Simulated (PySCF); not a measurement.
Cost against size for one kind of job: GIAO PBE0/pcSseg-1 NMR shielding, non-relativistic, gas phase (PySCF 2.14.0, density-fitted response routines); work: shieldings, charges and field gradients. Hardware: Arm Neoverse N1, one thread, on a shared host. Times come from a shared host and carry two figures at best. Peak memory is the resident size of the whole Python process, interpreter and libraries included.

```tsv
species (SMILES)	atoms	electrons	basis functions	SCF cycles	wall time	peak memory
FB(F)CS[SiH3]	11	64	141	12	?	?
O=C(O)C#C[SiH2]O	11	60	146	15	28 s	0.69 GiB
C=CCC[Si@@H](N)S	18	72	188	13	55 s	0.84 GiB
C=C(CCC)S[SiH3]	19	72	193	14	60 s	0.79 GiB
C=C(OBC)OC[SiH3]	19	70	198	14	62 s	0.81 GiB
C[C@@H](C#N)[GeH2][C]#CC#N	15	88	207	13	70 s	0.86 GiB
CC[C@](C)(CO)[O][GeH3]	22	92	230	12	?	?
```

Q: Estimate the withheld figures.

A: `FB(F)CS[SiH3]`: 26 s, 0.69 GiB; `CC[C@](C)(CO)[O][GeH3]`: 99 s, 1.0 GiB.

Q: Which species took longest, and how many times the shortest run?

A: `CC[C@](C)(CO)[O][GeH3]`, at 99 s: about 3.8 times the shortest (26 s).
